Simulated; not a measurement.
Q: Coulomb parameter of the 4d shell of the molybdenum ion Mo2+ in the model configuration [Kr] 4d3 5s1, as a second difference U = [E(n + 1) + E(n - 1) - 2 E(n)] / (1)^2 with all orbitals relaxed. "Bare": the charge of the atom changes with n. "Screened": the 5s shell takes up the change at fixed total charge, which measures U(4d,4d) + U(5s,5s) - 2 U(4d,5s). All-electron calculation, scalar-relativistic Kohn-Sham, PBE, spin-unpolarised, spherical densities, point nucleus. Program: a radial shooting solver on a logarithmic mesh with Libxc functionals. Estimate both.

A: U(bare) = 11.780 eV, U(screened by 5s) = 1.517 eV, against the Slater integral F0(4d,4d) = 14.879 eV with frozen orbitals.

Time and hardware: 5 timed runs behind this needed 0.08 s of wall time each, on one thread (processor not recorded).
